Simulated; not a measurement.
The dubnium ion Db+, 104 electrons, occupied as [Rn] 5f14 6d1 7s2 7p1 (not the ground configuration). All-electron calculation, Dirac Kohn-Sham, PBE, spin-unpolarised, spherical densities, point nucleus; open shells are shared between the two j in proportion to 2j + 1. Program: a radial shooting solver on a logarithmic mesh with Libxc functionals.

Unscreened Slater integrals over Kohn-Sham orbitals (cm^-1). Large and small components are both included.

F0(7p3/2,7p3/2): 48212
F2(7p3/2,7p3/2): 26447
F0(7p3/2,7p1/2): 52239
G2(7p3/2,7p1/2): 25798
F0(7p3/2,6d5/2): 57710
F2(7p3/2,6d5/2): 21674
G1(7p3/2,6d5/2): 12694
G3(7p3/2,6d5/2): 9660.4
F0(7p3/2,6d3/2): 58303
F2(7p3/2,6d3/2): 20529
G1(7p3/2,6d3/2): 10317
G3(7p3/2,6d3/2): 8210.5
F0(7p1/2,7p1/2): 58118
F0(7p1/2,6d5/2): 67082
G3(7p1/2,6d5/2): 17470
F0(7p1/2,6d3/2): 68053
G1(7p1/2,6d3/2): 22074
F0(6d5/2,6d5/2): 88227
F2(6d5/2,6d5/2): 46268
F4(6d5/2,6d5/2): 30565
F0(6d5/2,6d3/2): 91017
F2(6d5/2,6d3/2): 47628
G2(6d5/2,6d3/2): 47447
G4(6d5/2,6d3/2): 31385
F0(6d3/2,6d3/2): 94134
F2(6d3/2,6d3/2): 49462

The run behind this took 0.35 s on one thread of Arm Neoverse N1. The host was shared, so the time is rough.
